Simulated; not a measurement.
Values are calculated unless marked as measured or tabulated.
Kinetic energies: the exact non-interacting value of the Kohn-Sham orbitals and orbital-free approximations, as 100 (|E| - |E exact|)/|E exact|, negative where the magnitude is too small. Species: Cd [Kr] 4d10 5s2; He [He]; Tc [Kr] 4d5 5s2; Ba [Xe] 6s2. Code: a radial shooting solver on a logarithmic mesh with Libxc functionals. Model: non-relativistic Kohn-Sham, exchange-only B88, spin-polarised, spherical densities, point nucleus. Every spin shell is full or empty, so the densities are truly spherical. Functionals are evaluated on that one density, not self-consistently.

| functional | Cd | He | Tc | Ba |
|---|---|---|---|---|
| exact (hartree) | 5465.19 | 2.86338 | 4204.84 | 7883.56 |
| Thomas-Fermi | -5.35 | -11.44 | -5.53 | -5.15 |
| von Weizsacker | -57.89 | 0.00 | -56.30 | -59.95 |
| TF + vW | +36.76 | +88.56 | +38.17 | +34.89 |
| TF + vW/5 | +3.07 | +8.56 | +3.21 | +2.86 |
| LC94 | +0.08 | -0.63 | +0.08 | +0.03 |
| APBEK | +0.13 | -0.69 | +0.14 | +0.08 |
| revAPBEK | +0.31 | +0.20 | +0.34 | +0.25 |
| Perdew 92 | -0.66 | -0.31 | -0.67 | -0.70 |
| Thakkar | -0.55 | -0.31 | -0.51 | -0.64 |
| Pearson | -0.92 | -5.09 | -0.96 | -0.92 |
| PG1 | +15.32 | +50.90 | +16.03 | +14.37 |
| DePristo-Kress | -0.08 | -0.61 | -0.06 | -0.14 |
| Ernzerhof | -0.39 | +2.86 | -0.37 | -0.45 |

Run times: 4 timed runs behind this needed 0.11 to 0.36 s of wall time each, on one thread (processor not recorded).
